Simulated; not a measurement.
The numbers below are computed, except where a source is named.
Species: the californium ion Cf+. Configuration: [Rn] 5f10 7s1.

Level of theory: Dirac Kohn-Sham, exchange-only B88, spin-unpolarised, spherical densities, finite nucleus; open shells fill j = l - 1/2 first; Fermi nuclear charge, rms radius 5.84 fm (estimated from 0.836 A^(1/3) + 0.57 fm) (a radial shooting solver on a logarithmic mesh with Libxc functionals).

Energy parts (Ry):
total: -66142.8608
kinetic: 83968.4599
electron-nucleus: -173449.7991
Hartree: 24408.7178
exchange: -1070.2394

Orbitals (lengths in bohr, moments of r in powers of bohr):
orbital,occ.,eigenvalue (Ry),<r^4>
1s1/2,2,-9931.314,1.392e-07
2s1/2,2,-1901.106,0.00001824
2p1/2,2,-1839.948,0.00001018
2p3/2,4,-1452.828,0.00002156
3s1/2,2,-489.6449,0.0006474
3p1/2,2,-461.1056,0.0005407
3p3/2,4,-370.4404,0.0009323
3d3/2,4,-325.2256,0.0005800
3d5/2,6,-307.5355,0.0006748
4s1/2,2,-129.4149,0.01273
4p1/2,2,-116.1771,0.01272
4p3/2,4,-91.79398,0.02065
4d3/2,4,-70.77560,0.02087
4d5/2,6,-66.39926,0.02374
4f5/2,6,-38.70470,0.02275
4f7/2,8,-37.50540,0.02419
5s1/2,2,-29.72126,0.2121
5p1/2,2,-24.31408,0.2468
5p3/2,4,-18.11394,0.4066
5d3/2,4,-10.17670,0.6425
5d5/2,6,-9.25593,0.7453
5f5/2,6,-0.74525,7.670
5f7/2,4,-0.62738,9.983
6s1/2,2,-4.49564,5.314
6p1/2,2,-2.90952,8.814
6p3/2,4,-1.96537,18.33
7s1/2,1,-0.64372,339.7

The highest occupied level is 5f7/2 at -8.536 eV. The density falls to 0.001 e/bohr^3 at r = 4.46 bohr. For comparison, the ionisation energy in NIST's Atomic Spectra Database is 12.0 eV (semi-empirical). In exact Kohn-Sham theory the highest level is minus the ionisation energy, but local and semilocal functionals leave it too shallow, through self-interaction and a potential that decays too fast; potentials with the right tail come closer. The electron density at the nucleus is 1.028e+07 e/bohr^3. Summed over all electrons, <r^2> = 70.35 bohr^2, which gives a Langevin (diamagnetic) susceptibility term of -55.7 x 10^-6 cm^3/mol.

Beside tabulated values, note that spin-unpolarised runs miss the spin-polarisation part of the exchange energy of open shells.

The calculation behind this took 0.19 s of wall time on one thread of Arm Neoverse V2. The host was shared with other jobs.
